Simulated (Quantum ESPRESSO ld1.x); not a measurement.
All-electron atom: neutral thorium in [Rn] 6d2 7s1 7d1 (not the ground configuration).

All-electron calculation, scalar-relativistic Kohn-Sham, LDA (Slater exchange, VWN5 correlation), spin-polarised, spherical densities, point nucleus; open shells are filled with parallel spins first. Program: ld1.x of Quantum ESPRESSO 7.5.

Energy parts (Ry):
| part | energy |
|---|---|
| total | -52868.252 |
| kinetic | 61681.142 |
| electron-nucleus | -133395.127 |
| Hartree | 19726.044 |
| exchange-correlation | -880.311 |

Orbitals (lengths in bohr, moments of r in powers of bohr; r(max) is where P^2 peaks):
| orbital | occ. | eigenvalue (Ry) | <1/r> | r(max) |
|---|---|---|---|---|
| 1s up | 1 | -8083.72 | 118.2 | 0.008444 |
| 1s down | 1 | -8083.72 | 118.2 | 0.008444 |
| 2s up | 1 | -1499.28 | 27.83 | 0.04994 |
| 2s down | 1 | -1499.27 | 27.83 | 0.04994 |
| 2p up | 3 | -1254.57 | 23.48 | 0.04244 |
| 2p down | 3 | -1254.57 | 23.48 | 0.04244 |
| 3s up | 1 | -375.918 | 10.27 | 0.1412 |
| 3s down | 1 | -375.917 | 10.27 | 0.1412 |
| 3p up | 3 | -307.640 | 9.040 | 0.1435 |
| 3p down | 3 | -307.639 | 9.040 | 0.1435 |
| 3d up | 5 | -246.473 | 8.412 | 0.1171 |
| 3d down | 5 | -246.471 | 8.412 | 0.1171 |
| 4s up | 1 | -94.6292 | 4.474 | 0.3149 |
| 4s down | 1 | -94.6266 | 4.474 | 0.3149 |
| 4p up | 3 | -72.3126 | 3.952 | 0.3357 |
| 4p down | 3 | -72.3099 | 3.952 | 0.3357 |
| 4d up | 5 | -49.2162 | 3.569 | 0.3391 |
| 4d down | 5 | -49.2132 | 3.569 | 0.3391 |
| 4f up | 7 | -24.4703 | 3.221 | 0.2959 |
| 4f down | 7 | -24.4672 | 3.221 | 0.2959 |
| 5s up | 1 | -21.0650 | 2.000 | 0.6590 |
| 5s down | 1 | -21.0574 | 2.000 | 0.6590 |
| 5p up | 3 | -14.2433 | 1.727 | 0.7324 |
| 5p down | 3 | -14.2355 | 1.727 | 0.7323 |
| 5d up | 5 | -6.92507 | 1.421 | 0.8346 |
| 5d down | 5 | -6.91582 | 1.421 | 0.8346 |
| 6s up | 1 | -3.64296 | 0.8577 | 1.410 |
| 6s down | 1 | -3.60912 | 0.8623 | 1.407 |
| 6p up | 3 | -1.98413 | 0.6876 | 1.679 |
| 6p down | 3 | -1.92657 | 0.6954 | 1.669 |
| 7s up | 1 | -0.54857 | 0.3338 | 3.371 |
| 6d up | 2 | -0.48094 | 0.4327 | 2.411 |
| 7s down | 0 | -0.45194 | 0.3242 | 3.399 |
| 6d down | 0 | -0.38534 | 0.4352 | 2.368 |
| 7p up | 0 | -0.25449 | 0.2435 | 4.435 |
| 7p down | 0 | -0.18967 | 0.2223 | 4.677 |
| 7d up | 1 | -0.05793 | 0.1131 | 9.635 |
| 7d down | 0 | -0.03876 | 0.09928 | 10.80 |

The highest occupied level is 7d up at -0.788 eV. The configuration is held as typed, so some empty levels lie below it. Spin moment in Bohr magnetons: 4.

Timing: the calculation behind this took 1.6 s (wall time) on one thread (processor not recorded).
